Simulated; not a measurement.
Species: K XVII. Configuration: [He] 2s1 (the NIST ground configuration). Method: scalar-relativistic Kohn-Sham, PBEsol, spin-polarised, spherical densities, finite nucleus; open shells are filled with parallel spins first; Fermi nuclear charge, rms radius 3.4349 fm; computed with a radial shooting solver on a logarithmic mesh with Libxc functionals.

Normalised radial functions P(r) = r R(r), r in bohr:

```
   r/bohr * 1s down (the largest magnitude, 3.17, reaches the edge; | marks zero)
 0.003528 |         *
 0.004274 |          *
 0.005179 |             *
 0.006275 |               *
 0.007604 |                  *
 0.009213 |                     *
  0.01116 |                         *
  0.01353 |                             *
  0.01639 |                                 *
  0.01986 |                                      *
  0.02406 |                                          *
  0.02916 |                                               *
  0.03533 |                                                  *
   0.0428 |                                                     *
  0.05186 |                                                      *
  0.06335 |                                                     *
  0.07676 |                                                  *
    0.093 |                                             *
   0.1127 |                                     *
   0.1365 |                             *
   0.1654 |                    *
   0.2005 |            *
   0.2429 |      *
   0.2943 |   *
   0.3566 |*
   0.4321 *
   0.5236 *
   0.6344 *
   0.7686 *
   0.9314 *
    1.128 *
```

1s down: eigenvalue -4388.4 eV, 0 radial nodes, <r> = 0.0803 bohr, 90 % of the charge inside 0.143 bohr.

Cost: the calculation behind this took 0.07 s on one thread (processor not recorded).
